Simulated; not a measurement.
Constitutional and geometric isomers with formula CH4B2O. Gas-phase values, no solvent. One relaxed conformer stands for each flexible species; it need not be the lowest. Strings in code marks are SMILES.

Quantity: electronic energy of isomers of CH4B2O relative to `BCB=O`, in kJ/mol. The restricted reference of `C=BBO`, `B=BOC` and `B=BCO` is unstable towards unrestricted orbitals.

A: `BB1CO1`
B: `BBC=O`
C: `B=BCO`
D: `OC1BB1`
E: `B=BOC`
F: `C=BBO`

Task: Order them by electronic energy of isomers of CH4B2O relative to `BCB=O` (lowest first) at the level frozen-core MP2/cc-pVTZ // B3LYP-D3(BJ)/def2-TZVP.

Result: F (184.6 kJ/mol), A (249.7 kJ/mol), B (359.1 kJ/mol), D (386.5 kJ/mol), E (428.8 kJ/mol), C (563.9 kJ/mol)
